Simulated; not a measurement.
A set of 12 reactions (substitution), with CCSD(T)/CBS values in kJ/mol:

| reaction | ΔE |
| --- | --- |
| `CC[C@@H](C)[C@H](C)CC` + `[CH3][Al]([SH])[Cl]` → `C[S][Al]([CH3])[Cl]` + `CCCC(C)CC` | 18.2 |
| `CBCOC` + H₂S → `CBCS` + CH₃OH | -43.9 |
| `CCCC` + `B1CN1` → `CCN1BC1` + `CC` | 5.6 |
| `[CH3][SnH]([OH])[SH]` + `O[SiH2][AlH2]` → `CO[SiH2][AlH2]` + `[OH][SnH2][SH]` | 95.7 |
| `BN(B)CC` + `[OH][GeH]([F])[F]` → `CC[O][GeH]([F])[F]` + `BNB` | 24.6 |
| `NC(S)C[SiH3]` + `[AsH3]` → `[SiH3]C[AsH2]` + `NCS` | -3.5 |
| `C=CNCF` + `BO` → `BOC=C` + `NCF` | 23.8 |
| `[SiH3]SC1=CN1` + H–F → `FC1=CN1` + `[SiH3]S` | 76.9 |
| `C[O][In]([SH])[O]C(C)C` + `[OH][Zr]([OH])([OH])[Cl]` → `CC(C)[O][Zr]([OH])([OH])[Cl]` + `C[O][In]([OH])[SH]` | -11.9 |
| `O=[CH][SnH3]` + `O[SiH2][SiH3]` → `O=CO[SiH2][SiH3]` + `[SnH4]` | -61.9 |
| `[CH3][Ge][NH2]` + `C[O][GeH]([F])[SH]` → `C[O][GeH]([F])[S]C` + `[NH2][GeH]` | 47.5 |
| `COC(C)OC` + CH₃OH → `COC(OC)OC` + CH₄ | -16.0 |

Gas-phase electronic energies from the program, PBE0-D4/def2-TZVP geometries. CCSD(T)/CBS is the MP2 limit (def2-TZVPP, def2-QZVPP) plus CCSD(T) − MP2 in def2-TZVPP, frozen cores. This one scheme is used for every species. DFT in def2-TZVPP. Elements past krypton have def2 core potentials. For As, Ge, In, Sn, Zr outer-core shells are correlated without core-valence functions, which leaves a few kJ/mol of doubt a bond. Scalar relativity is left out up to krypton. One conformer a species, not always the lowest. Close contacts that the SMILES don't draw, and that count in the energies: S···B 2.15 Å in `CBCS`.

(1) Give the mean, mean absolute and largest difference (level minus CCSD(T)/CBS, kJ/mol) for: PBE-D4, r2SCAN-D4, PBE0-D4, ωB97M-V, B2PLYP, PBE, HF/def2-TZVPP, MP2/def2-TZVPP, SCS-MP2/def2-TZVPP, CCSD/def2-TZVPP, CCSD(T)/def2-TZVPP, MP2/def2-QZVPP, SCS-MP2/def2-QZVPP, MP2/CBS(def2). (An estimate is asked.)

The largest T1 diagnostic in the set is 0.016, for `[OH][Zr]([OH])([OH])[Cl]` (customary mark 0.02).

CCSD(T)/CBS is a level of theory with its own doubt, and the functionals carry their triple-zeta basis error, so these figures describe this set and don't rank the functionals.

Results:

(1) The program gave:
| level | mean | mean absolute | largest |
| --- | --- | --- | --- |
| PBE-D4 | -4.7 | 5.2 | -12.1 |
| r2SCAN-D4 | -4.6 | 5.4 | -15.2 |
| PBE0-D4 | -4.0 | 4.5 | -11.4 |
| ωB97M-V | -3.3 | 4.8 | -16.6 |
| B2PLYP | -4.7 | 6.0 | -14.7 |
| PBE | -6.1 | 6.1 | -20.5 |
| HF/def2-TZVPP | -8.9 | 15.3 | 38.4 |
| MP2/def2-TZVPP | 0.4 | 4.6 | 8.8 |
| SCS-MP2/def2-TZVPP | -2.0 | 2.4 | -5.6 |
| CCSD/def2-TZVPP | -2.1 | 4.4 | -11.5 |
| CCSD(T)/def2-TZVPP | -1.9 | 3.3 | -7.5 |
| MP2/def2-QZVPP | 1.5 | 4.5 | 13.1 |
| SCS-MP2/def2-QZVPP | -0.9 | 1.5 | -4.0 |
| MP2/CBS(def2) | 2.3 | 4.8 | 16.4 |

Wall times of runs on species here (2 to 26 atoms): PBE-D4/def2-TZVPP single point (47 runs), 0.2 to 17 s each on 2 to 6 threads, plus one NVIDIA H100 GPU for 8 of the runs; B97M-V/def2-TZVPP single point (40 runs), 0.45 to 24 s each on 2 to 6 threads, plus one NVIDIA H100 GPU for 7 of the runs; CCSD(T)/def2-TZVPP single point (47 runs), 0.25 s to 13 min each on 2 to 6 threads, plus one NVIDIA H100 GPU for 14 of the runs; PBE0-D4/def2-TZVP vibrational analysis (35 runs), 1.2 s to 5.2 min each on 2 to 4 threads, plus one NVIDIA H100 GPU for 2 of the runs. They ran on various AMD EPYC, Arm Neoverse and Intel Xeon processors (where recorded). Some hosts and some GPUs were shared, and the program was a development build.
